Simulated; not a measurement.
Species: the palladium ion Pd+. Configuration: [Kr] 4d9.

Calculated with a radial shooting solver on a logarithmic mesh with Libxc functionals: Dirac Kohn-Sham, RPBE, spin-unpolarised, spherical densities, finite nucleus; open shells fill j = l - 1/2 first; Fermi nuclear charge, rms radius 4.5318 fm.

Energy parts (hartree):
part                        energy
total                  -5046.82549
kinetic                 5271.27316
electron-nucleus      -12215.06645
Hartree                 2041.18875
exchange-correlation    -144.22095

Orbitals (lengths in bohr, moments of r in powers of bohr; r(90%) holds 90 % of the orbital's charge):
orbital  occ.  eigenvalue (hartree)  r(90%)     <r^2>      <r>
1s1/2       2             -888.0202  0.0571  0.001371  0.03185
2s1/2       2             -129.9736   0.214   0.02250   0.1380
2p1/2       2             -120.5722   0.192   0.01685   0.1171
2p3/2       4             -114.7152   0.199   0.01818   0.1221
3s1/2       2             -23.77495   0.559    0.1644   0.3789
3p1/2       2             -20.06611   0.560    0.1602   0.3711
3p3/2       4             -19.04512   0.575    0.1695   0.3819
3d3/2       4             -12.48567   0.564    0.1509   0.3555
3d5/2       6             -12.28210   0.569    0.1538   0.3590
4s1/2       2              -3.54665    1.38     1.015   0.9460
4p1/2       2              -2.40283    1.51     1.193    1.020
4p3/2       4              -2.23986    1.56     1.267    1.051
4d3/2       4              -0.54370    2.33     2.570    1.448
4d5/2       5              -0.52611    2.37     2.653    1.470

The highest occupied level is 4d5/2 at -14.316 eV. Summed over all electrons, <r^2> = 36.03 bohr^2, which gives a Langevin (diamagnetic) susceptibility term of -28.5 x 10^-6 cm^3/mol. The electron density at the nucleus is 1.329e+05 e/bohr^3. For comparison, the ionisation energy in NIST's Atomic Spectra Database is 19.4 eV (semi-empirical). In exact Kohn-Sham theory the highest level is minus the ionisation energy, but local and semilocal functionals leave it too shallow, through self-interaction and a potential that decays too fast; potentials with the right tail come closer. The density falls to 0.001 e/bohr^3 at r = 3.67 bohr.

Beside tabulated values, note that spin-unpolarised runs miss the spin-polarisation part of the exchange energy of open shells.

The run behind this needed 0.09 s on one thread (processor not recorded).
